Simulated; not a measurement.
Basis-set series for C$_{2}$H$_{6}$MgS$_{2}$, SMILES `C[S][Mg][S]C`. The species carries charge 0 and has multiplicity 1. The geometry is a stationary point of PBE0-D4/def2-TZVP. It is one conformer, not always the lowest.

| functional | basis | functions | energy (Eh) | HOMO (eV) | LUMO (eV) |
| --- | --- | --- | --- | --- | --- |
| PBE0-D4 | def2-SVP | 112 | -1075.50144 | -6.51 | -1.14 |
| PBE0-D4 | def2-TZVPP | 262 | -1075.93672 | -6.58 | -1.23 |
| ωB97M-V | def2-SVP | 112 | -1075.86868 | -8.66 | 0.18 |
| ωB97M-V | def2-TZVPP | 262 | -1076.30667 | -8.76 | 0.11 |

Question: Give the rows for def2-QZVPP. (Estimate.)

Answer: the program gave:
```
functional       basis  functions  energy (Eh)  HOMO (eV)  LUMO (eV)
   PBE0-D4  def2-QZVPP        497  -1075.97490      -6.59      -1.26
   ωB97M-V  def2-QZVPP        497  -1076.34312      -8.79      -0.04
```

Positive LUMOs are unbound and depend on the basis.

Wall times of runs on this molecule (11 atoms): PBE0-D4/def2-SVP single point, 0.75 s; PBE0-D4/def2-TZVP vibrational analysis, 94 s. They ran on 4 threads of Intel Xeon 6975P-C. The hosts were shared, and the program was a development build.
